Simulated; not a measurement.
Stepwise reaction of `C[S][Mg][S]C` with hydrogen sulfide, as a gas-phase model of exchange steps in deposition or etching. ΔE in kJ/mol.

Calculated with an electronic-structure code (gas phase, PBE0-D4/def2-TZVP geometries, no zero-point term in ΔE). CBS: MP2 limit from def2 TZ/QZ plus the TZ coupled-cluster correction, frozen cores. This one scheme is used for every species. DFT in def2-TZVPP. B3LYP here is the variant with VWN-RPA as its local correlation; programs differ in this. For Mg outer-core shells are correlated without core-valence functions, which leaves a few kJ/mol of doubt a bond. Each species was taken in one conformer, which may not be the lowest.

```
step                                       reaction  PBE-D4  B3LYP-D4  ωB97M-V  CCSD(T)/CBS
   1  `C[S][Mg][S]C` + H₂S → `C[S][Mg][SH]` + CH₃SH   -18.2     -18.4    -20.0        -18.3
   2  `C[S][Mg][SH]` + H₂S → `[SH][Mg][SH]` + CH₃SH   -18.0     -18.2    -19.8        -18.2
```

Task: By hand: ΔE of the 2 steps together at CCSD(T)/CBS.

Result: (-18.3) + (-18.2) = -36.5 kJ/mol, or -18.2 kJ/mol a step.

In ΔE the steps differ by no more than 0.1 kJ/mol. All are downhill at CCSD(T)/CBS. PBE-D4 differs from CCSD(T)/CBS by 0.1 to 0.2 kJ/mol a step. Isolated molecules leave out the surface, adducts and barriers. Largest T1 diagnostic: 0.009.

Wall times of runs on species here (3 to 11 atoms): PBE-D4/def2-TZVPP single point (5 runs), 0.2 to 2.7 s each; PBE0-D4/def2-TZVP vibrational analysis (4 runs), 2.9 to 94 s each. They ran on 2 to 4 threads of various AMD EPYC, Arm Neoverse and Intel Xeon processors (where recorded). Some hosts were shared, so the times are rough. The program was a development build.
